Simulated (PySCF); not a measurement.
Unrelated species, one level of theory. Level of theory: TDDFT wB97X-D/def2-SVPD, vertical, gas phase, core orbitals frozen in the response in PySCF 2.14.0, density-fitted response routines. Geometries: GFN2-xTB; one conformer of each isolated species. Triplets are in the Tamm–Dancoff approximation. 'Strongest' means the level of largest summed f among the lowest 8 singlets; it needn't be the same kind of state in each.

Question: Rank by computed lowest singlet excitation energy, highest first.
A. `C(F)(F)=C([Si@](F)(Cl)C)F`
B. `O1C(C(=C)[C@H]1OCF)=O`
C. `N#C[C@@H]1O[C@@H]1OC(F)F`
D. `O(C[C@]1(C#N)O[C@@H]1F)C=O`

Answer: C (7.13 eV), A (6.35 eV), D (6.02 eV), B (5.01 eV).

```csv
SMILES,S1 (eV),first f ≥ 0.01 (nm),strongest (eV),gap (eV),f (S1),S1 mainly
N#C[C@@H]1O[C@@H]1OC(F)F,7.13,174,8.54,12.21,0.034,H→L (54%)
C[Si@@](F)(Cl)C(F)=C(F)F,6.35,195,6.94,10.88,0.012,H→L+1 (52%)
N#C[C@@]1(COC=O)O[C@@H]1F,6.02,171,8.33,12.02,0.001,H→L+1 (83%)
C=C1C(=O)O[C@@H]1OCF,5.01,186,6.65,10.29,0.000,H→L (93%)
```

H and L stand for HOMO and LUMO.

- `N#C[C@@H]1O[C@@H]1OC(F)F`: Löwdin shares by element: HOMO oxygen 38%, carbon 16% or more, nitrogen 16% (atoms not listed hold the other 31%); LUMO carbon 39% or more, nitrogen 27%, oxygen 15% or more (atoms not listed hold the other 18%).
- `C[Si@@](F)(Cl)C(F)=C(F)F`: Löwdin shares by element: HOMO carbon 59% or more, fluorine 26% or more (atoms not listed hold the other 15%); LUMO carbon 47% or more, silicon 16%, chlorine 12% (atoms not listed hold the other 25%).
- `N#C[C@@]1(COC=O)O[C@@H]1F`: Löwdin shares by element: HOMO oxygen 73% or more, carbon 12% or more, hydrogen 6% or more; LUMO carbon 37% or more, nitrogen 26%, oxygen 14% or more (atoms not listed hold the other 23%).
- `C=C1C(=O)O[C@@H]1OCF`: Löwdin shares by element: HOMO oxygen 69% or more, carbon 21% or more; LUMO carbon 66% or more, oxygen 12% or more (atoms not listed hold the other 22%).

Time and hardware: 4 timed runs behind this (TDDFT wB97X-D/def2-SVPD; inputs of 12 to 14 atoms) needed 53 s to 1.8 min of wall time each, on one thread of various AMD EPYC, Arm Neoverse and Intel Xeon processors. The hosts were shared, so the times are rough.
